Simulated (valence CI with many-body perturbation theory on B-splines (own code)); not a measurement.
# E1 line list for Fr LXXXI

Level of theory: valence CI with perturbative core correlation (CI+MBPT): five valence electrons over a frozen Dirac-Fock core [He], a basis of 9 s, 9 p, 8 d, 6 f, 3 g, 1 h functions for each j, with the one-electron correlation potential Σ1 (screened to all orders), the two-electron term Σ2, the three-electron term Σ3, Breit, model QED; selected single and double excitations, second order for the rest (own B-spline code, finite nucleus).

The last digits are not significant, and no measured levels were compared; by estimate large intervals hold to a few tenths of a per cent, small ones and those within an open d or f shell to about a per cent. Among the levels kept, up to 1200 cm⁻¹ of a level comes from second order outside the variational space, and about a tenth of that is noise between levels of different J, which matters for small intervals.

Lines 201 to 250 of 257 in falling wavelength, among levels below 136860 × 10³ cm⁻¹, chosen from the strongest by gf and those to the six lowest levels. Wavelengths and rates use the calculated energies. Electric multipoles are in the length gauge, E1 and E2 with the static RPA response of the core. Weak lines are less certain than strong ones. Lines between different terms over intervals too small for the method are left out, as are lines whose strength nearly cancels. The highest levels of a list are the least certain.

Levels are named by their leading jj configuration (3d3/2^4 stands for four electrons in 3d with j = 3/2), which in mixed levels can hold well under half, so a name can repeat and another be missing. Letters in brackets count levels of one name in rising energy.

| λ vac (Å) | Upper | Lower | A (s⁻¹) | S (a.u.) with core polarisation | S without |
| --- | --- | --- | --- | --- | --- |
| 0.9221 | (2s^2 2p1/2 2p3/2 3d5/2) J=3/2 [a] | (2s^2 2p1/2 2p3/2^2) J=1/2 | 9.71e+13 | 1.50e-04 | 1.50e-04 |
| 0.9194 | (2s^2 2p1/2 2p3/2 3d5/2) J=3/2 [b] | (2s^2 2p1/2 2p3/2^2) J=1/2 | 2.73e+15 | 4.19e-03 | 4.19e-03 |
| 0.9190 | (2s^2 2p1/2 2p3/2 3d5/2) J=1/2 | (2s^2 2p1/2 2p3/2^2) J=1/2 | 2.96e+15 | 2.27e-03 | 2.27e-03 |
| 0.9189 | (2s^2 2p1/2 2p3/2 3d5/2) J=7/2 [a] | (2s^2 2p1/2 2p3/2^2) J=5/2 | 4.52e+13 | 1.38e-04 | 1.38e-04 |
| 0.9188 | (2s 2p1/2^2 2p3/2 3d5/2) J=5/2 | (2s 2p1/2^2 2p3/2^2) J=5/2 | 2.18e+15 | 5.00e-03 | 5.00e-03 |
| 0.9184 | (2s 2p1/2^2 2p3/2 3d5/2) J=7/2 | (2s 2p1/2^2 2p3/2^2) J=5/2 | 3.92e+15 | 1.20e-02 | 1.20e-02 |
| 0.9179 | (2s^2 2p1/2^2 3d5/2) J=5/2 | (2s^2 2p1/2^2 2p3/2) J=3/2 | 2.88e+15 | 6.60e-03 | 6.61e-03 |
| 0.9177 | (2s 2p1/2^2 2p3/2 3p3/2) J=3/2 [a] | (2s^2 2p1/2 2p3/2^2) J=1/2 | 8.12e+13 | 1.24e-04 | 1.24e-04 |
| 0.9176 | (2s 2p1/2^2 2p3/2 3d5/2) J=3/2 | (2s 2p1/2^2 2p3/2^2) J=5/2 | 3.69e+14 | 5.62e-04 | 5.62e-04 |
| 0.9173 | (2s^2 2p1/2 2p3/2 3d5/2) J=3/2 [a] | (2s^2 2p1/2 2p3/2^2) J=5/2 | 1.38e+14 | 2.10e-04 | 2.10e-04 |
| 0.9171 | (2s^2 2p1/2 2p3/2 3d5/2) J=5/2 [a] | (2s^2 2p1/2 2p3/2^2) J=5/2 | 9.36e+14 | 2.14e-03 | 2.14e-03 |
| 0.9160 | (2s^2 2p1/2 2p3/2 3d5/2) J=5/2 [b] | (2s^2 2p1/2 2p3/2^2) J=5/2 | 1.34e+15 | 3.05e-03 | 3.05e-03 |
| 0.9158 | (2s 2p1/2^2 2p3/2 3p3/2) J=1/2 [a] | (2s^2 2p1/2 2p3/2^2) J=1/2 | 1.24e+12 | 9.43e-07 | 9.43e-07 |
| 0.9158 | (2s^2 2p1/2 2p3/2 3d5/2) J=3/2 [a] | (2s^2 2p1/2 2p3/2^2) J=3/2 | 1.90e+15 | 2.88e-03 | 2.88e-03 |
| 0.9156 | (2s^2 2p1/2 2p3/2 3d5/2) J=5/2 [a] | (2s^2 2p1/2 2p3/2^2) J=3/2 | 1.75e+15 | 3.99e-03 | 3.99e-03 |
| 0.9154 | (2s^2 2p1/2 2p3/2 3d5/2) J=7/2 [b] | (2s^2 2p1/2 2p3/2^2) J=5/2 | 4.52e+15 | 1.37e-02 | 1.37e-02 |
| 0.9147 | (2s^2 2p1/2 2p3/2 3d5/2) J=3/2 [b] | (2s^2 2p1/2 2p3/2^2) J=5/2 | 3.10e+14 | 4.68e-04 | 4.68e-04 |
| 0.9145 | (2s^2 2p1/2 2p3/2 3d5/2) J=5/2 [b] | (2s^2 2p1/2 2p3/2^2) J=3/2 | 2.78e+15 | 6.30e-03 | 6.30e-03 |
| 0.9137 | (2s 2p1/2^2 2p3/2 3p3/2) J=7/2 | (2s^2 2p1/2 2p3/2^2) J=5/2 | 1.49e+14 | 4.48e-04 | 4.48e-04 |
| 0.9132 | (2s^2 2p1/2 2p3/2 3d5/2) J=3/2 [b] | (2s^2 2p1/2 2p3/2^2) J=3/2 | 3.48e+12 | 5.23e-06 | 5.24e-06 |
| 0.9129 | (2s 2p1/2^2 2p3/2 3p3/2) J=3/2 [a] | (2s^2 2p1/2 2p3/2^2) J=5/2 | 1.96e+13 | 2.94e-05 | 2.94e-05 |
| 0.9128 | (2s^2 2p1/2 2p3/2 3d5/2) J=1/2 | (2s^2 2p1/2 2p3/2^2) J=3/2 | 2.69e+14 | 2.02e-04 | 2.02e-04 |
| 0.9115 | (2s 2p1/2^2 2p3/2 3p3/2) J=3/2 [a] | (2s^2 2p1/2 2p3/2^2) J=3/2 | 3.20e+13 | 4.78e-05 | 4.78e-05 |
| 0.9115 | (2s 2p1/2^2 2p3/2 3p3/2) J=5/2 [a] | (2s^2 2p1/2 2p3/2^2) J=5/2 | 2.17e+13 | 4.87e-05 | 4.88e-05 |
| 0.9100 | (2s 2p1/2^2 2p3/2 3p3/2) J=5/2 [a] | (2s^2 2p1/2 2p3/2^2) J=3/2 | 7.81e+13 | 1.74e-04 | 1.74e-04 |
| 0.9096 | (2s 2p1/2^2 2p3/2 3p3/2) J=1/2 [a] | (2s^2 2p1/2 2p3/2^2) J=3/2 | 2.16e+11 | 1.60e-07 | 1.60e-07 |
| 0.9090 | (2s 2p1/2^2 2p3/2 3p3/2) J=3/2 [b] | (2s^2 2p1/2 2p3/2^2) J=1/2 | 2.91e+12 | 4.32e-06 | 4.32e-06 |
| 0.9086 | (2s 2p1/2^2 2p3/2 3p3/2) J=1/2 [b] | (2s^2 2p1/2 2p3/2^2) J=1/2 | 2.73e+13 | 2.02e-05 | 2.03e-05 |
| 0.9059 | (2s 2p1/2^2 2p3/2 3p3/2) J=5/2 [b] | (2s^2 2p1/2 2p3/2^2) J=5/2 | 4.61e+12 | 1.02e-05 | 1.02e-05 |
| 0.9044 | (2s 2p1/2^2 2p3/2 3p3/2) J=5/2 [b] | (2s^2 2p1/2 2p3/2^2) J=3/2 | 1.79e+13 | 3.92e-05 | 3.92e-05 |
| 0.9044 | (2s 2p1/2^2 2p3/2 3p3/2) J=3/2 [b] | (2s^2 2p1/2 2p3/2^2) J=5/2 | 1.83e+12 | 2.67e-06 | 2.67e-06 |
| 0.9029 | (2s 2p1/2^2 2p3/2 3p3/2) J=3/2 [b] | (2s^2 2p1/2 2p3/2^2) J=3/2 | 6.69e+12 | 9.72e-06 | 9.72e-06 |
| 0.9025 | (2s 2p1/2^2 2p3/2 3p3/2) J=1/2 [b] | (2s^2 2p1/2 2p3/2^2) J=3/2 | 3.24e+12 | 2.35e-06 | 2.35e-06 |
| 0.8181 | (2s^2 2p1/2 2p3/2 3s) J=3/2 [a] | (2s^2 2p1/2^2 2p3/2) J=3/2 | 5.08e+13 | 5.49e-05 | 5.48e-05 |
| 0.8174 | (2s^2 2p1/2 2p3/2 3s) J=1/2 | (2s^2 2p1/2^2 2p3/2) J=3/2 | 9.58e+13 | 5.16e-05 | 5.15e-05 |
| 0.8171 | (2s^2 2p1/2 2p3/2 3s) J=5/2 | (2s^2 2p1/2^2 2p3/2) J=3/2 | 9.62e+13 | 1.55e-04 | 1.55e-04 |
| 0.8166 | (2s^2 2p1/2 2p3/2 3s) J=3/2 [b] | (2s^2 2p1/2^2 2p3/2) J=3/2 | 5.70e+13 | 6.13e-05 | 6.12e-05 |
| 0.7894 | (2s 2p1/2^2 2p3/2 3p1/2) J=5/2 | (2s^2 2p1/2^2 2p3/2) J=3/2 | 1.04e+15 | 1.51e-03 | 1.51e-03 |
| 0.7893 | (2s 2p1/2^2 2p3/2 3p1/2) J=3/2 [a] | (2s^2 2p1/2^2 2p3/2) J=3/2 | 4.03e+14 | 3.91e-04 | 3.91e-04 |
| 0.7839 | (2s 2p1/2^2 2p3/2 3p1/2) J=1/2 | (2s^2 2p1/2^2 2p3/2) J=3/2 | 1.05e+15 | 4.97e-04 | 4.97e-04 |
| 0.7838 | (2s 2p1/2^2 2p3/2 3p1/2) J=3/2 [b] | (2s^2 2p1/2^2 2p3/2) J=3/2 | 6.62e+14 | 6.30e-04 | 6.30e-04 |
| 0.7603 | (2s^2 2p1/2 2p3/2 3d3/2) J=3/2 [a] | (2s^2 2p1/2^2 2p3/2) J=3/2 | 5.40e+14 | 4.68e-04 | 4.69e-04 |
| 0.7603 | (2s^2 2p1/2 2p3/2 3d3/2) J=5/2 [a] | (2s^2 2p1/2^2 2p3/2) J=3/2 | 1.02e+14 | 1.32e-04 | 1.32e-04 |
| 0.7599 | (2s^2 2p1/2 2p3/2 3d3/2) J=1/2 [a] | (2s^2 2p1/2^2 2p3/2) J=3/2 | 1.28e+14 | 5.54e-05 | 5.54e-05 |
| 0.7587 | (2s^2 2p1/2 2p3/2 3d3/2) J=5/2 [b] | (2s^2 2p1/2^2 2p3/2) J=3/2 | 3.73e+15 | 4.83e-03 | 4.83e-03 |
| 0.7585 | (2s^2 2p1/2 2p3/2 3d3/2) J=3/2 [b] | (2s^2 2p1/2^2 2p3/2) J=3/2 | 3.33e+15 | 2.87e-03 | 2.87e-03 |
| 0.7579 | (2s^2 2p1/2 2p3/2 3d3/2) J=1/2 [b] | (2s^2 2p1/2^2 2p3/2) J=3/2 | 3.78e+15 | 1.62e-03 | 1.62e-03 |
| 0.7498 | (2s^2 2p1/2 2p3/2 3d5/2) J=3/2 [a] | (2s^2 2p1/2^2 2p3/2) J=3/2 | 1.05e+12 | 8.73e-07 | 8.76e-07 |
| 0.7497 | (2s^2 2p1/2 2p3/2 3d5/2) J=5/2 [a] | (2s^2 2p1/2^2 2p3/2) J=3/2 | 7.22e+12 | 9.01e-06 | 9.01e-06 |
| 0.7490 | (2s^2 2p1/2 2p3/2 3d5/2) J=5/2 [b] | (2s^2 2p1/2^2 2p3/2) J=3/2 | 1.70e+13 | 2.12e-05 | 2.12e-05 |

The run behind this needed 5 min on one thread of Arm Neoverse N1. The host was shared with other jobs.
